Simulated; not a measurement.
The numbers below are computed, except where a source is named.
Problem. Valence configurations of Ra+ (all share [Rn]). Level of theory: Dirac Kohn-Sham, PBEsol, spin-unpolarised, spherical densities, finite nucleus; open shells fill j = l - 1/2 first; Fermi nuclear charge, rms radius 5.7211 fm (a radial shooting solver on a logarithmic mesh with Libxc functionals). Order these by energy: 6d1; 5f1; 7s0.5 7p0.5; 7p1; 7s1; 5f0.5 7s0.5.

Solution. From the lowest, in eV above it: 7s1 0.000; 7s0.5 7p0.5 1.292; 6d1 1.427; 7p1 2.576; 5f0.5 7s0.5 2.686; 5f1 5.380. NIST lists [Rn] 7s1 as the ground configuration; this level of theory agrees among the configurations tried. The energies are those of spherical spin-averaged densities, not of single terms.

Timing: 6 timed runs behind this needed 0.19 to 0.26 s of wall time each (median 0.2 s), on one thread (processor not recorded).
